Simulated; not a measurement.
Computed with an electronic-structure code on PBE0-D4/def2-TZVP structures; ΔE is electronic, products minus reactants. CBS: MP2 limit from def2 TZ/QZ plus the TZ coupled-cluster correction, frozen cores. This one scheme is used for every species. DFT in def2-TZVPP. One conformer a species, not always the lowest.

`B[SiH](C)OC` + `CO[Si](O)(O)O` → `CO[SiH](C)O[Si](O)(O)O` + `BC`  (redistribution)

```tsv
level	ΔE (kJ/mol)
LDA (SPW92)	-265.4
PBE-D4	-256.6
PBE0-D4	-266.5
CAM-B3LYP-D4	-279.6
BLYP	-260.3
BHLYP	-280.0
SCS-MP2/def2-TZVPP	-278.8
MP2/def2-QZVPP	-287.5
```

Question: What does CCSD(T)/CBS give? (An estimate is asked.)

Answer: The calculation gave: -276.3 kJ/mol. The listed levels differ from it by 10.9, 19.7, 9.8, -3.3, 16.0, -3.7, -2.5, -11.2 kJ/mol.

Largest T1 diagnostic among the species: 0.011.

From BLYP to BHLYP (50 % exact exchange), in def2-TZVPP and without D4, ΔE moves by −19.8 kJ/mol. Leaving LDA and LC-ωPBE aside and taking each functional with its dispersion term where it has one, the values, not all of them listed here, spread over 31.3 kJ/mol, from BHLYP-D4 to revPBE-D4. LDA lies −11.9 kJ/mol from PBE without D4. The D4 term adds −4.5 kJ/mol with B3LYP and −3.0 kJ/mol with PBE0; it sums over pairs of atoms, weighted by their polarisabilities, and B3LYP, whose exchange is more repulsive, gets the larger term.

CCSD(T)/CBS has its own doubt, a few kJ/mol and more with outer-core shells, so smaller differences from it don't rank the levels.

B3LYP here is the variant with VWN-RPA as its local correlation; programs differ in this.

Wall-clock times of runs on species here (7 to 19 atoms): revPBE-D4/def2-TZVPP single point (4 runs), 1.2 to 4.7 s each on 2 to 6 threads, plus one NVIDIA H100 GPU for one of the runs; PBE0-D4/def2-TZVP vibrational analysis (3 runs), 38 s to 3.4 min each on 2 to 4 threads. The processor was Arm Neoverse V2 (where recorded). Some hosts and some GPUs were shared with other jobs. The program was a development build.
